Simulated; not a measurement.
Consider the redistribution: `[F][Sc]([O][SiH3])[O][SiH3]` + `C[O][In]([NH2])[SH]` → `[NH2][Sc]([O][SiH3])[O][SiH3]` + `C[O][In]([F])[SH]`.

Gas-phase electronic energies from the program, PBE0-D4/def2-TZVP geometries. CBS: MP2 limit from def2 TZ/QZ plus the TZ coupled-cluster correction, frozen cores. Functionals use def2-TZVPP. B3LYP here is the variant with VWN-RPA as its local correlation; programs differ in this. HSE06 is defined as in plane-wave codes. def2 core potentials past Kr. For In, Sc outer-core shells are correlated without core-valence functions, which leaves a few kJ/mol of doubt a bond. Scalar relativity is left out up to krypton. Each species was taken in one conformer, which may not be the lowest.

(1) Is it downhill or uphill in electronic energy at CCSD(T)/CBS, and by how much? (Best estimate.)

(2) What do these levels give: LDA (SPW92), BLYP-D4, B3LYP-D4, CAM-B3LYP-D4, PBE-QIDH, BLYP, PBE0, HSE06, CCSD/def2-SVP, CCSD(T)/def2-TZVPP, MP2/CBS(def2), CCSD/CBS(def2)? (An estimate is asked.)

Largest T1 diagnostic among the species: 0.016.

## Answers

(1) The program gave: Uphill: ΔE = +17.2 kcal/mol.

(2) Computed: LDA (SPW92) 18.7, BLYP-D4 15.9, B3LYP-D4 16.6, CAM-B3LYP-D4 17.2, PBE-QIDH 18.3, BLYP 15.5, PBE0 17.3, HSE06 17.3, CCSD/def2-SVP 18.3, CCSD(T)/def2-TZVPP 18.0, MP2/CBS(def2) 18.2, CCSD/CBS(def2) 17.1 kcal/mol.

At CCSD(T), def2-SVP lies +1.3 kcal/mol from the extrapolated value and def2-TZVPP +0.8 kcal/mol. In def2-TZVPP, CCSD(T) changes the Hartree–Fock value by +1.8 kcal/mol (the triples alone add +0.0 kcal/mol) and MP2 changes it by +2.7 kcal/mol. Leaving LDA and LC-ωPBE aside and taking each functional with its dispersion term where it has one, the values, not all of them listed here, spread over 2.7 kcal/mol, from B97M-V to PBE-QIDH. LDA lies +2.0 kcal/mol from PBE without D4.

Wall times of runs on species here (9 to 14 atoms): BLYP-D4/def2-TZVPP single point (4 runs), 1.8 to 6 s each on 2 to 4 threads, plus one NVIDIA H100 GPU for one of the runs; PBE0-D4/def2-TZVP vibrational analysis (4 runs), 92 s to 6.7 min each on 2 to 4 threads, plus one NVIDIA H100 GPU for 2 of the runs. They ran on AMD EPYC 7R13 or Intel Xeon at 2.8 GHz (where recorded). Some hosts and some GPUs were shared, so the times are rough. The program was a development build.
